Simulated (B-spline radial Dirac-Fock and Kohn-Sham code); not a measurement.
Level of theory: Dirac-Fock energy differences between relaxed states, corrected for Breit and QED terms; a B-spline atomic structure program. Free neutral atoms.

Question: Order these X-ray lines by photon energy, lowest first.
A. Th Kβ2''
B. Lr Kβ1
C. Rn Kβ2'
D. U Kα1
E. Bi Kβ2'
F. Fm Kβ2''

Answer: E (89837.5 eV), C (97594.1 eV), D (98425.3 eV), A (108464.8 eV), F (140160.2 eV), B (147086.7 eV).

Values without a named source are computed, but for edge energies of neutral atoms, which are taken from tables.
